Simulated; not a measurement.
Reactions of AlCl₂HO (`[OH][Al]([Cl])[Cl]`).

Isolated molecules relaxed with PBE0-D4/def2-TZVP; ΔE leaves out vibrations. CCSD(T)/CBS is the MP2 limit (def2-TZVPP, def2-QZVPP) plus CCSD(T) − MP2 in def2-TZVPP, frozen cores. This one scheme is used for every species. Functionals use def2-TZVPP. def2 core potentials past Kr. For In, Se outer-core shells are correlated without core-valence functions, which leaves a few kJ/mol of doubt a bond. Scalar relativity is left out up to krypton. One conformer a species, not always the lowest.

| reaction | ωB97M-V (kcal/mol) | PBE-D4 (kcal/mol) | B2PLYP (kcal/mol) | CCSD(T)/CBS(def2) (kcal/mol) |
| --- | --- | --- | --- | --- |
| `[OH][Al]([Cl])[Cl]` + HCl → `[Cl][Al]([Cl])[Cl]` + H₂O | -4.8 | -5.3 | -3.8 | -5.5 |
| `[OH][Al]([Cl])[Cl]` + `[CH3][In]([Cl])[SeH]` → `[Cl][Al]([Cl])[SeH]` + `[CH3][In]([OH])[Cl]` | 24.9 | 22.7 | 25.2 | 24.0 |
| `[OH][Al]([Cl])[Cl]` + `C[Se]BF` → `C[Se][Al]([Cl])[Cl]` + `OBF` | -14.6 | -14.4 | -13.5 | -14.1 |
| `[OH][Al]([Cl])[Cl]` + CH₃OH → `C[O][Al]([OH])[Cl]` + HCl | 6.4 | 6.9 | 5.7 | 6.4 |
| `[OH][Al]([Cl])[Cl]` + CH₃NH₂ → `C[NH][Al]([Cl])[Cl]` + H₂O | 9.3 | 8.4 | 10.1 | 8.5 |
| `[OH][Al]([Cl])[Cl]` + `CCO[Si](C)(F)F` → `CC[O][Al]([Cl])[Cl]` + `C[Si](O)(F)F` | 0.7 | 0.6 | 0.3 | 0.6 |
| `[OH][Al]([Cl])[Cl]` + H₂ → `[Cl][AlH][Cl]` + H₂O | 26.8 | 25.8 | 27.4 | 26.7 |
| `[OH][Al]([Cl])[Cl]` + `N[SiH2]C[SiH2]Cl` → `[OH][Al]([Cl])[SiH2]Cl` + `N[SiH2]CCl` | 57.1 | 50.4 | 55.6 | 56.4 |
| `[OH][Al]([Cl])[Cl]` + `CCCCl` → `[OH][AlH][Cl]` + `CCC(Cl)Cl` | 51.5 | 49.1 | 52.6 | 52.2 |
| `[OH][Al]([Cl])[Cl]` + `CCO` → `CC[O][Al]([Cl])[Cl]` + H₂O | 0.2 | 0.3 | 0.5 | -0.6 |

Largest T1 diagnostic: 0.014, for `[CH3][In]([OH])[Cl]`.

Wall times of runs on species here (2 to 15 atoms): PBE-D4/def2-TZVPP single point (26 runs), 0.1 to 3.9 s each on 2 to 4 threads, plus one NVIDIA H100 GPU for one of the runs; PBE0-D4/def2-TZVP vibrational analysis (24 runs), 0.15 s to 3.3 min each on 2 to 4 threads. They ran on various AMD EPYC, Arm Neoverse and Intel Xeon processors (where recorded). Some hosts and some GPUs were shared, and the program was a development build.
